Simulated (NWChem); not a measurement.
```csv
,SMILES,formula,geometry optimised at
A,C[O][Al]([F])[SH],CH4AlFOS,PBE0/def2-SVP
B,[OH][MoH4][OH],MoH6O2,PBE0/def2-SVP
C,CC#C[SiH2]Cl,C3H5ClSi,PBE-D3(BJ)/def2-SVP
D,C/C=C\C,C4H8,B3LYP/6-31G* (spherical d)
```

### Question
Rank by dipole moment, lowest first, as NWChem gives it at M05-2X/def2-SVP; def2 core potentials past Kr. Flexible species stand in one conformer each, which need not be the lowest.

### Answer
D (0.23 D), B (0.75 D), A (1.16 D), C (2.83 D)
